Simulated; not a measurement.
Nudged elastic band run: AlClH₃O₃

Input:

```yaml
crystal:
  periodic: [false, false, false]
  atoms:
    - { symbol: Al, position_ang: [-0.150085, -0.218651, 0.86275] }
    - { symbol: Cl, position_ang: [-0.792524, 1.686235, 1.768424] }
    - { symbol: O, position_ang: [1.539728, -0.316818, 0.516905] }
    - { symbol: H, position_ang: [1.823501, -0.865239, -0.226979] }
    - { symbol: O, position_ang: [-1.224984, -0.934057, -0.264617] }
    - { symbol: H, position_ang: [-2.134025, -0.633579, -0.371165] }
    - { symbol: O, position_ang: [-0.282513, -0.811671, 2.609126] }
    - { symbol: H, position_ang: [0.496703, -0.50592, 3.156256] }
magnetization:
  spin_polarized: true
  initial_magnetization: 1
basis:
  gaussian: { orbitals: "6-31G*" }
hamiltonian:
  xc: b3lyp
  dispersion: d4
neb:
  order_check: false
  images: 5
  f_tol: 0.05
  max_iterations: 51
  final_atoms:
    - { symbol: Al, position_ang: [0.44969202, -0.28078819, 0.36354313] }
    - { symbol: Cl, position_ang: [0.90084732, 0.80634933, 2.14391019] }
    - { symbol: O, position_ang: [1.57205006, -0.30725062, -0.92649521] }
    - { symbol: H, position_ang: [2.40350515, 0.17889968, -0.84415268] }
    - { symbol: O, position_ang: [-1.021319, -1.12740532, 0.24852425] }
    - { symbol: H, position_ang: [-1.6283826, -1.13073026, 1.01183251] }
    - { symbol: O, position_ang: [-2.09955534, -0.65163126, 2.9327101] }
    - { symbol: H, position_ang: [-1.3010366, -0.08714335, 3.12082771] }
  initial_path:
    images:
      - { positions_ang: [[-0.150085, -0.218651, 0.86275], [-0.792524, 1.686235, 1.768424], [1.539728, -0.316818, 0.516905], [1.823501, -0.865239, -0.226979], [-1.224984, -0.934057, -0.264617], [-2.134025, -0.633579, -0.371165], [-0.282513, -0.811671, 2.609126], [0.496703, -0.50592, 3.156256]] }
      - { positions_ang: [[-0.09527573, -0.18141521, 0.56613526], [-0.55977887, 1.18052487, 1.99064908], [1.55550892, -0.23132682, 0.05814775], [1.87500818, -0.90714118, -0.44925405], [-1.31012794, -0.73992941, -0.49709172], [-2.0628126, -0.82713813, -0.47235552], [-0.24736741, -0.41462063, 3.17659364], [0.12064646, -0.47865348, 3.67787557]] }
      - { positions_ang: [[-0.04046647, -0.14417943, 0.26952052], [-0.32703373, 0.67481474, 2.21287415], [1.57128983, -0.14583564, -0.4006095], [1.92651536, -0.94904337, -0.6715291], [-1.39527189, -0.54580182, -0.72956645], [-1.99160019, -1.02069726, -0.57354604], [-0.21222183, -0.01757027, 3.74406128], [-0.25541008, -0.45138696, 4.19949514]] }
      - { positions_ang: [[0.0143428, -0.10694364, -0.02709422], [-0.0942886, 0.16910461, 2.43509923], [1.58707075, -0.06034446, -0.85936675], [1.97802253, -0.99094555, -0.89380416], [-1.48041583, -0.35167424, -0.96204117], [-1.92038779, -1.21425639, -0.67473656], [-0.17707624, 0.3794801, 4.31152892], [-0.63146663, -0.42412044, 4.72111471]] }
      - { positions_ang: [[0.15945921, -0.16489182, 0.10311823], [0.23742337, 0.38151952, 2.33803622], [1.58206385, -0.14264651, -0.88174291], [2.11985007, -0.60099714, -0.87725366], [-1.32738355, -0.61025126, -0.55851937], [-1.82305273, -1.18641435, -0.11254687], [-0.81790261, 0.03577631, 3.85192264], [-0.85465662, -0.31179475, 4.18768571]] }
      - { positions_ang: [[0.30457561, -0.22284, 0.23333068], [0.56913534, 0.59393442, 2.2409732], [1.57705695, -0.22494857, -0.90411906], [2.26167761, -0.21104873, -0.86070317], [-1.17435127, -0.86882829, -0.15499756], [-1.72571766, -1.15857231, 0.44964282], [-1.45872898, -0.30792747, 3.39231637], [-1.07784661, -0.19946905, 3.65425671]] }
      - { positions_ang: [[0.44969202, -0.28078819, 0.36354313], [0.90084732, 0.80634933, 2.14391019], [1.57205006, -0.30725062, -0.92649521], [2.40350515, 0.17889968, -0.84415268], [-1.021319, -1.12740532, 0.24852425], [-1.6283826, -1.13073026, 1.01183251], [-2.09955534, -0.65163126, 2.9327101], [-1.3010366, -0.08714335, 3.12082771]] }
```

Launched with:

```bash
$ dft run input.yaml --threads 2 --pin off --max-ram 3072MiB --backend cpu --events-out ev --progress --plain --runs-dir out
```

Output, in part (warnings, iteration lines):

```
WARN: NEB end point (image 0): max|allowed force component| = 7.016e-1 eV/Å (the criterion of neb.relax_end_points is 1.000e-2). That is over neb.f_tol: it is no minimum, so the barrier can be far off. Relax it first
WARN: NEB end point (image 6): max|allowed force component| = 3.411e-1 eV/Å (the criterion of neb.relax_end_points is 1.000e-2). That is over neb.f_tol: it is no minimum, so the barrier can be far off. Relax it first
NEB iter   1: max|band force component| = 1.713e2 eV/Å  barrier→ = 32.8527 eV  barrier← = 31.7801 eV  Δτ_max = 0.1986 Å  (421 SCF iters)
NEB iter   2: max|band force component| = 2.315e1 eV/Å  barrier→ = 6.0122 eV  barrier← = 4.9395 eV  Δτ_max = 0.2000 Å  (261 SCF iters)
NEB iter   3: max|band force component| = 1.810e1 eV/Å  barrier→ = 3.6743 eV  barrier← = 2.6017 eV  Δτ_max = 0.1984 Å  (240 SCF iters)
NEB iter   4: max|band force component| = 9.242e0 eV/Å  barrier→ = 2.1672 eV  barrier← = 1.0946 eV  Δτ_max = 0.1967 Å  (263 SCF iters)
NEB iter   5: max|band force component| = 4.202e0 eV/Å  barrier→ = 1.7075 eV  barrier← = 0.6349 eV  Δτ_max = 0.2000 Å  (307 SCF iters)
NEB iter   6: max|band force component| = 3.103e0 eV/Å  barrier→ = 1.9489 eV  barrier← = 0.8763 eV  Δτ_max = 0.0998 Å  (376 SCF iters)
NEB iter   7: max|band force component| = 1.034e0 eV/Å  barrier→ = 1.6111 eV  barrier← = 0.5385 eV  Δτ_max = 0.2000 Å  (354 SCF iters)
NEB iter   8: max|band force component| = 1.967e0 eV/Å  barrier→ = 1.6105 eV  barrier← = 0.5378 eV  Δτ_max = 0.1015 Å  (322 SCF iters)
NEB iter   9: max|band force component| = 1.180e0 eV/Å  barrier→ = 1.4723 eV  barrier← = 0.3997 eV  Δτ_max = 0.1019 Å  (379 SCF iters)
NEB iter  10: max|band force component| = 1.037e0 eV/Å  barrier→ = 1.4847 eV  barrier← = 0.4121 eV  Δτ_max = 0.0995 Å  (460 SCF iters)
NEB iter  11: max|band force component| = 4.167e-1 eV/Å  barrier→ = 1.4188 eV  barrier← = 0.3462 eV  CI = image 4  Δτ_max = 0.1991 Å  (453 SCF iters)
NEB iter  12: max|band force component| = 4.230e-1 eV/Å  barrier→ = 1.4143 eV  barrier← = 0.3417 eV  CI = image 4  Δτ_max = 0.0989 Å  (371 SCF iters)
NEB iter  13: max|band force component| = 2.333e-1 eV/Å  barrier→ = 1.4074 eV  barrier← = 0.3347 eV  CI = image 4  Δτ_max = 0.1017 Å  (412 SCF iters)
NEB iter  14: max|band force component| = 2.364e-1 eV/Å  barrier→ = 1.4051 eV  barrier← = 0.3325 eV  CI = image 4  Δτ_max = 0.1873 Å  (365 SCF iters)
NEB iter  15: max|band force component| = 2.110e-1 eV/Å  barrier→ = 1.4089 eV  barrier← = 0.3363 eV  CI = image 4  Δτ_max = 0.2000 Å  (461 SCF iters)
NEB iter  16: max|band force component| = 3.031e-1 eV/Å  barrier→ = 1.4190 eV  barrier← = 0.3463 eV  CI = image 4  Δτ_max = 0.0950 Å  (503 SCF iters)
NEB iter  17: max|band force component| = 2.644e-1 eV/Å  barrier→ = 1.4075 eV  barrier← = 0.3349 eV  CI = image 4  Δτ_max = 0.1015 Å  (534 SCF iters)
NEB iter  18: max|band force component| = 2.848e-1 eV/Å  barrier→ = 1.4147 eV  barrier← = 0.3420 eV  CI = image 4  Δτ_max = 0.2000 Å  (546 SCF iters)
NEB iter  19: max|band force component| = 5.356e-1 eV/Å  barrier→ = 1.4450 eV  barrier← = 0.3723 eV  CI = image 4  Δτ_max = 0.2000 Å  (446 SCF iters)
NEB iter  20: max|band force component| = 6.380e-1 eV/Å  barrier→ = 1.4646 eV  barrier← = 0.3920 eV  CI = image 4  Δτ_max = 0.2000 Å  (494 SCF iters)
NEB iter  21: max|band force component| = 7.882e-1 eV/Å  barrier→ = 1.4934 eV  barrier← = 0.4207 eV  CI = image 4  Δτ_max = 0.2000 Å  (421 SCF iters)
NEB iter  22: max|band force component| = 8.568e-1 eV/Å  barrier→ = 1.5227 eV  barrier← = 0.4501 eV  CI = image 4  Δτ_max = 0.2000 Å  (460 SCF iters)
NEB iter  23: max|band force component| = 8.211e-1 eV/Å  barrier→ = 1.5359 eV  barrier← = 0.4632 eV  CI = image 4  Δτ_max = 0.2000 Å  (469 SCF iters)
NEB iter  24: max|band force component| = 9.878e-1 eV/Å  barrier→ = 1.5417 eV  barrier← = 0.4690 eV  CI = image 4  Δτ_max = 0.2000 Å  (451 SCF iters)
NEB iter  25: max|band force component| = 1.171e0 eV/Å  barrier→ = 1.5377 eV  barrier← = 0.4651 eV  CI = image 4  Δτ_max = 0.2000 Å  (455 SCF iters)
NEB iter  26: max|band force component| = 1.210e0 eV/Å  barrier→ = 1.5269 eV  barrier← = 0.4543 eV  CI = image 4  Δτ_max = 0.1040 Å  (540 SCF iters)
NEB iter  27: max|band force component| = 9.977e-1 eV/Å  barrier→ = 1.5021 eV  barrier← = 0.4294 eV  CI = image 4  Δτ_max = 0.1019 Å  (526 SCF iters)
NEB iter  28: max|band force component| = 9.116e-1 eV/Å  barrier→ = 1.4905 eV  barrier← = 0.4178 eV  CI = image 4  Δτ_max = 0.2000 Å  (331 SCF iters)
NEB iter  29: max|band force component| = 6.723e0 eV/Å  barrier→ = 1.4785 eV  barrier← = 0.4059 eV  CI = image 3  Δτ_max = 0.2000 Å  (543 SCF iters)
NEB iter  30: max|band force component| = 8.145e-1 eV/Å  barrier→ = 1.5243 eV  barrier← = 0.4517 eV  CI = image 4  Δτ_max = 0.2000 Å  (468 SCF iters)
NEB iter  31: max|band force component| = 7.783e-1 eV/Å  barrier→ = 1.5370 eV  barrier← = 0.4643 eV  CI = image 4  Δτ_max = 0.1867 Å  (421 SCF iters)
NEB iter  32: max|band force component| = 9.192e-1 eV/Å  barrier→ = 1.5461 eV  barrier← = 0.4734 eV  CI = image 4  Δτ_max = 0.2000 Å  (444 SCF iters)
NEB iter  33: max|band force component| = 7.668e-1 eV/Å  barrier→ = 1.5064 eV  barrier← = 0.4338 eV  CI = image 4  Δτ_max = 0.2000 Å  (450 SCF iters)
NEB iter  34: max|band force component| = 6.537e0 eV/Å  barrier→ = 1.4807 eV  barrier← = 0.4080 eV  CI = image 3  Δτ_max = 0.2000 Å  (489 SCF iters)
NEB iter  35: max|band force component| = 7.343e-1 eV/Å  barrier→ = 1.5772 eV  barrier← = 0.5046 eV  CI = image 4  Δτ_max = 0.1941 Å  (425 SCF iters)
NEB iter  36: max|band force component| = 8.443e-1 eV/Å  barrier→ = 1.6061 eV  barrier← = 0.5335 eV  CI = image 4  Δτ_max = 0.2000 Å  (471 SCF iters)
NEB iter  37: max|band force component| = 7.013e-1 eV/Å  barrier→ = 1.5451 eV  barrier← = 0.4725 eV  CI = image 4  Δτ_max = 0.1006 Å  (433 SCF iters)
NEB iter  38: max|band force component| = 7.739e-1 eV/Å  barrier→ = 1.5691 eV  barrier← = 0.4965 eV  CI = image 4  Δτ_max = 0.1007 Å  (427 SCF iters)
NEB iter  39: max|band force component| = 9.963e-1 eV/Å  barrier→ = 1.5995 eV  barrier← = 0.5268 eV  CI = image 4  Δτ_max = 0.0992 Å  (421 SCF iters)
NEB iter  40: max|band force component| = 1.263e0 eV/Å  barrier→ = 1.6671 eV  barrier← = 0.5944 eV  CI = image 4  Δτ_max = 0.1995 Å  (422 SCF iters)
NEB iter  41: max|band force component| = 1.397e0 eV/Å  barrier→ = 1.7451 eV  barrier← = 0.6724 eV  CI = image 4  Δτ_max = 0.1929 Å  (455 SCF iters)
NEB iter  42: max|band force component| = 1.328e0 eV/Å  barrier→ = 1.7547 eV  barrier← = 0.6821 eV  CI = image 4  Δτ_max = 0.1967 Å  (409 SCF iters)
NEB iter  43: max|band force component| = 1.195e0 eV/Å  barrier→ = 1.6770 eV  barrier← = 0.6044 eV  CI = image 4  Δτ_max = 0.1942 Å  (375 SCF iters)
NEB iter  44: max|band force component| = 9.268e-1 eV/Å  barrier→ = 1.6219 eV  barrier← = 0.5493 eV  CI = image 4  Δτ_max = 0.1922 Å  (403 SCF iters)
NEB iter  45: max|band force component| = 1.039e0 eV/Å  barrier→ = 1.6758 eV  barrier← = 0.6031 eV  CI = image 4  Δτ_max = 0.2000 Å  (358 SCF iters)
NEB iter  46: max|band force component| = 1.187e0 eV/Å  barrier→ = 1.7122 eV  barrier← = 0.6395 eV  CI = image 4  Δτ_max = 0.1947 Å  (389 SCF iters)
NEB iter  47: max|band force component| = 1.091e0 eV/Å  barrier→ = 1.7175 eV  barrier← = 0.6449 eV  CI = image 4  Δτ_max = 0.1896 Å  (293 SCF iters)
NEB iter  48: max|band force component| = 9.557e-1 eV/Å  barrier→ = 1.6645 eV  barrier← = 0.5919 eV  CI = image 4  Δτ_max = 0.1878 Å  (291 SCF iters)
NEB iter  49: max|band force component| = 9.160e-1 eV/Å  barrier→ = 1.6342 eV  barrier← = 0.5616 eV  CI = image 4  Δτ_max = 0.1938 Å  (331 SCF iters)
NEB iter  50: max|band force component| = 7.171e-1 eV/Å  barrier→ = 1.5781 eV  barrier← = 0.5055 eV  CI = image 4  Δτ_max = 0.1903 Å  (378 SCF iters)
NEB iter  51: max|band force component| = 6.577e-1 eV/Å  barrier→ = 1.5406 eV  barrier← = 0.4679 eV  CI = image 4  Δτ_max = 0.1925 Å  (293 SCF iters)
Error: NEB band did not converge after 51 iterations: max|band force component| = 6.58e-1 eV/Å (threshold 5.0e-2); raise `neb.max_iterations` in a new run, which can start from the last band evaluated (`neb.initial_path`, with `crystal.atoms` and `neb.final_atoms` set to its first and last images), …
```

The run ended unconverged. The band didn't meet its force threshold, so its energies are provisional: the largest band force was still 0.66 eV/Å, and over the last iterations the top moved between 1.54 and 1.63 eV. Neighbouring images lie up to 3.4 Å apart, so the band is torn or far too coarse. The end points aren't both relaxed to the band's threshold either. Inner images lie below an end point, which means an intermediate or an end that isn't the lowest structure nearby.

Final band (atoms are numbered from 1 in the order of the input):

```csv
image,path coordinate (Å),energy (eV),Al1–O7 (Å)
0,0.00,0.00,1.85
1,1.16,0.97,2.79
2,2.32,1.34,3.99
3,3.48,1.39,4.37
4,4.63,1.54,4.67
5,8.01,0.02,1.84
6,11.39,1.07,3.64
```

Run time: 16 min on 2 threads of Intel(R) Xeon(R) 6975P-C (Granite Rapids) (shared host), peak memory 0.35 GiB.
